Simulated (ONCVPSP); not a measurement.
# Plane-wave convergence, ONCV potential for Th (Z = 90)

ONCVPSP 4.0.1 input, shortened (lines: element, Z, core and valence counts, functional; n l f; lmax; l rc ep ncon nbas qcut; lloc lpopt rc5 dvloc0; l nproj debl; icmod fcfact rcfact), LDA (Perdew-Wang 92), scalar-relativistic:

```
  Th 90.00   13    3  -001012      upf
    1    0    2.00
    2    0    2.00
    2    1    6.00
    3    0    2.00
    3    1    6.00
    3    2   10.00
    4    0    2.00
    4    1    6.00
    4    2   10.00
    4    3   14.00
    5    0    2.00
    5    1    6.00
    5    2   10.00
    6    0    2.00
    6    1    6.00
    6    2    1.00
    3
    0    2.55    0.00    4    9    4.60
    1    3.05    0.00    4    8    4.10
    2    3.75    0.00    3    8    4.10
    3    3.35    0.18    3    7    3.80
    4    5    2.30   -1.00
    0    1    3.70
    1    1    2.10
    2    2    2.60
    3    2    2.80
    2    0.15    0.70
```

In the d channel the program set the typed energies aside and used -0.848, 0.050 Ha. In the f channel the program set the typed energies aside and used -0.961, 0.050 Ha.

For each optimised wave give the share of its norm inside rc, the residual kinetic energy above qcut (Ha) and the cutoffs (Ha) for errors of 10, 1, 0.1 and 0.01 mHa per electron.

```tsv
wave	norm inside rc	residual KE	10 mHa	1 mHa	0.1 mHa	0.01 mHa
6s	0.971	7.2e-06	5.2	7.5	8.9	10.8
6p	0.965	5.2e-07	3.4	4.6	5.3	6.2
6d	0.902	1.3e-08	3.5	4.7	5.7	6.5
d projector 2	0.178	2.2e-08	3.6	4.8	5.9	6.7
f projector 1	0.984	3.0e-03	6.7	14.2	32.2	71.0
f projector 2	0.224	2.0e-02	8.0	24.8	41.1	82.6
```

The occupied waves need 7.5 Ha and 8.9 Ha for 1 and 0.1 mHa. The cutoffs count occupied waves only; projector 2 of the f channel, the hardest unoccupied one, needs 25 Ha at the loose tolerance. Note: ghosts flagged at negative energy: s at -32.0 eV; no localised positive-energy state flagged. A true bound ghost makes a file unfit for plane-wave use. 3 of 4 tests not solved or not reliable.

The ONCVPSP run behind this took 3.7 s (wall time) on one thread (processor not recorded).
